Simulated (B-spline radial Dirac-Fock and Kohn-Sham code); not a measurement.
Calculated with a radial atomic solver, using Dirac-Fock densities.

Question: This computed X-ray form factor belongs to an atom or ion in its tabulated ground configuration. Which?

```csv
sin θ/λ (Å⁻¹),f₀
0.05,10.985
0.06,10.978
0.17,10.829
0.21,10.742
0.48,9.805
0.73,8.657
0.9,7.861
1.36,5.897
3.85,1.405
```

Answer: Cu¹⁸⁺, with 11 electrons in [Ne] 3s1. f₀ tends to the number of electrons as s goes to zero, which the first rows give only roughly, and the rate of fall reflects the nuclear charge, 29.

Question: This computed X-ray form factor belongs to an atom or ion in its tabulated ground configuration. Which?

```
sin θ/λ (Å⁻¹)      f₀
         0.05  23.996
          0.3  23.858
          0.8  23.016
          1.2  21.867
          1.4  21.164
          1.6  20.394
          1.8  19.572
            3  14.308
            6   6.648
```

Answer: Mt⁸⁵⁺, with 24 electrons in [Ar] 3d6. f₀ tends to the number of electrons as s goes to zero, which the first rows give only roughly, and the rate of fall reflects the nuclear charge, 109.

Question: This computed X-ray form factor belongs to an atom or ion in its tabulated ground configuration. Which?

```
sin θ/λ (Å⁻¹)     f₀
          0.1  4.995
         0.18  4.983
         0.86  4.637
         1.27  4.262
         1.55  3.964
         2.29  3.152
         2.79  2.665
         3.39  2.202
         4.12  1.816
```

Answer: Mo³⁷⁺, with 5 electrons in [He] 2s2 2p1. f₀ tends to the number of electrons as s goes to zero, which the first rows give only roughly, and the rate of fall reflects the nuclear charge, 42.
